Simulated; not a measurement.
Results of a calculation; reference values are marked as such.
All-electron atom: Co4+ in [Ar] 3d5 (the NIST ground configuration). Level of theory: non-relativistic Kohn-Sham, PBE, spin-polarised, spherical densities, point nucleus; open shells are filled with parallel spins first (a radial shooting solver on a logarithmic mesh with Libxc functionals).

X-ray form factor f0, the Fourier transform of the density (f0(0) = 23):

| sin(theta)/lambda (1/angstrom) | f0 (electrons) |
|---|---|
| 0.05 | 22.799 |
| 0.1 | 22.216 |
| 0.15 | 21.303 |
| 0.2 | 20.138 |
| 0.25 | 18.809 |
| 0.3 | 17.401 |
| 0.4 | 14.632 |
| 0.5 | 12.229 |
| 0.6 | 10.341 |
| 0.8 | 7.954 |
| 1 | 6.710 |
| 1.25 | 5.735 |
| 1.5 | 4.895 |
| 2 | 3.382 |

Time and hardware: the run behind this took 0.16 s on one thread (processor not recorded).
